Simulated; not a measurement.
Results of a calculation; reference values are marked as such.
Q: At4+, configuration [Hg] 6p1. Level of theory: scalar-relativistic Kohn-Sham, PBE, spin-polarised, spherical densities, finite nucleus; open shells are filled with parallel spins first (spin-orbit coupling, left out, can overturn this in heavy ions); Fermi nuclear charge, rms radius 5.5391 fm (a radial shooting solver on a logarithmic mesh with Libxc functionals). Some entries of the table are withheld. Estimate them.

orbital  occ.  eigenvalue (eV)  <1/r> (bohr^-1)  r(max) (bohr)
1s up       1        -95900.09            107.2       0.009303
1s down     1        -95900.07            107.2       0.009303
2s up       1        -17422.40            25.21        0.05433
2s down     1        -17422.39            25.21        0.05433
2p up       3        -14830.66            21.86        0.04555
2p down     3        -14830.65            21.86        0.04555
3s up       1        -4283.198            9.337         0.1533
3s down     1        -4283.182            9.337         0.1533
3p up       3        -3547.472            8.373         0.1542
3p down     3        -3547.454            8.373         0.1542
3d up       5        -2829.672            7.834         0.1257
3d down     5        -2829.655            7.834         0.1257
4s up       1        -1041.223            4.040         0.3435
4s down     1        -1041.196            4.040         0.3435
4p up       3        -800.1462            3.613         0.3636
4p down     3        -800.1172            3.613         0.3636
4d up       5        -531.1949            3.255         0.3684
4d down     5        -531.1624            3.255         0.3684
4f up       7        -236.9747            2.883         0.3275
4f down     7        -236.9382            2.884         0.3275
5s up       1        -228.5431            1.742         0.7360
5s down     1        -228.4623            1.742         0.7360
5p up       3              (1)            1.500         0.8193
5p down     3              (2)            1.501         0.8194
5d up       5         -81.4318            1.180         0.9631
5d down     5         -81.2188            1.183         0.9625
6s up       1         -58.2747           0.7128          1.663
6s down     1         -57.3683           0.7165          1.654
6p up       1              (3)              (4)          1.979
6p down     0              (5)              (6)          1.974

A: 
(1) 5p up eigenvalue (eV): -158.9604
(2) 5p down eigenvalue (eV): -158.8719
(3) 6p up eigenvalue (eV): -42.5304
(4) 6p up <1/r> (bohr^-1): 0.5864
(5) 6p down eigenvalue (eV): -41.5136
(6) 6p down <1/r> (bohr^-1): 0.5867

Cost: the calculation behind this needed 0.33 s of wall time on one thread (processor not recorded).
